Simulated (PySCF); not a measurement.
## Two-component Hartree-Fock for Rn⁴⁸⁺ (radon, charge +48)

Start: [Kr] 4d2; 4d3/2 filled at m_j = +1/2, +3/2. Calculated with PySCF 2.14 in an uncontracted even-tempered set (16 s from 6.8 bohr⁻², ratio 2.8; 14 p from 8.9 bohr⁻², ratio 2.8; 9 d from 8.9 bohr⁻², ratio 2.8; 3 f from 32 bohr⁻², ratio 3): generalised Hartree-Fock with the X2C-1e Hamiltonian and a Gaussian nucleus; one run each with spin-orbit coupling (SO) switched off, then screened by Boettger's factors.

| spinor shell | electrons | ε, spin-free (eV) | ε, screened SO (eV) | weight of nominal j (screened SO) | rms radius, screened SO (bohr) |
| --- | --- | --- | --- | --- | --- |
| 1s1/2 | 2 | -101432.8 | -101378.5 | 1.000 | 0.0169 |
| 2s1/2 | 2 | -20636.5 | -20617.8 | 1.000 | 0.0683 |
| 2p1/2 | 2 | -17902.1 | -19909.6 | 1.000 | 0.0575 |
| 2p3/2 | 4 | -17902.1 | -17148.3 | 1.000 | 0.0663 |
| 3s1/2 | 2 | -6898.7 | -6891.4 | 1.000 | 0.172 |
| 3p1/2 | 2 | -6106.5 | -6577.1 | 1.000 | 0.164 |
| 3p3/2 | 4 | -6106.5 | -5923.0 | 1.000 | 0.181 |
| 3d3/2 | 4 | -5351.7 | -5432.4 | 1.000 | 0.157 |
| 3d5/2 | 6 | -5351.7 | -5291.1 | 1.000 | 0.161 |
| 4s1/2 | 2 | -3154.7 | -3151.9 | 1.000 | 0.361 |
| 4p1/2 | 2 | -2862.4 | -3019.8 | 1.000 | 0.355 |
| 4p3/2 | 4 | -2862.4 | -2799.8 | 1.000 | 0.383 |
| 4d3/2 | 2 | -2586.3 | -2609.5 | 0.999 | 0.364 |

```tsv
quantity	spin-free	screened SO
E (hartree)	-21906.84575	-21961.66180
M_J	2	2
⟨J²⟩	8.001	6.007
⟨L²⟩	12.001	10.190
⟨S²⟩	2.000	1.633
```

Each row is a mean over spinors that exchange with the open shell spreads, by up to 20.754 eV (4p1/2).

Breit and QED terms are absent; they matter most for the inner s and p1/2 levels.

Densities and radii are taken from the X2C orbitals without a picture-change correction, which distorts them close to the nucleus.

Without spin-orbit coupling the j labels of p, d and f shells carry no meaning; the spin-free column gives the mean over the occupied spinors of each nl shell, and its ⟨J²⟩ belongs to a mixture of degenerate components.

Timing: of two timed runs behind this, the shorter needed 7.4 s of wall time and the longer 20 s, on one thread of Arm Neoverse V1. The hosts were shared with other jobs. Work shared with other runs, such as the integrals, isn't counted.
